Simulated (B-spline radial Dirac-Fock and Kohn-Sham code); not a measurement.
Muonic X-ray lines of ²³²Ra

Nucleus: ²³²Ra, Fermi distribution (skin thickness 2.3 fm), rms radius 5.7714 fm (measured, Angeli and Marinova 2013).

Input of the calculation (task.json; shells as n, l, electrons):

```json
{"items": [{
  "Z": 88,
  "q": 0,
  "cfg": [[1, 0, 2], [2, 0, 2], [2, 1, 6], [3, 0, 2], [3, 1, 6], [3, 2, 10], [4, 0, 2], [4, 1, 6], [4, 2, 10], [4, 3, 14], [5, 0, 2], [5, 1, 6], [5, 2, 10], [6, 0, 2], [6, 1, 6], [7, 0, 2]],
  "A": 232,
  "rrms": 5.7714,
  "do": "muonic",
  "nuclei": [[232, 232.043475, 5.7714, "measured", "fermi"]]
}]}
```

Launch: `python xray2_run.py task.json out`

Method: the Dirac equation of a negative muon with reduced mass in the field of a spherical finite nucleus, with the Uehling potential to all orders; nuclear polarisation, deformation, hyperfine structure, self-energy, higher-order vacuum polarisation, relativistic recoil and electron screening are left out. Computed with a radial finite-basis atomic code. For strongly deformed nuclei the low levels mix with nuclear rotations, which this model lacks.

| transition | energy (keV) | point nucleus, no QED (keV) |
| --- | --- | --- |
| 2p3/2 → 1s1/2 | 6198 | 19060 |
| 2p1/2 → 1s1/2 | 5990 | 18300 |
| 3p3/2 → 1s1/2 | 9071 | 22140 |
| 3d5/2 → 2p3/2 | 2806 | 3144 |
| 3d3/2 → 2p1/2 | 2958 | 3847 |
| 4f7/2 → 3d5/2 | 1082 | 1078 |
| 4f5/2 → 3d3/2 | 1126 | 1126 |
| 5g9/2 → 4f7/2 | 497.7 | 495.2 |
| 6h11/2 → 5g9/2 | 269.0 | 268.0 |

The 2p fine-structure splitting is 208.0 keV, and 2s lies 1454 keV above 2p1/2.
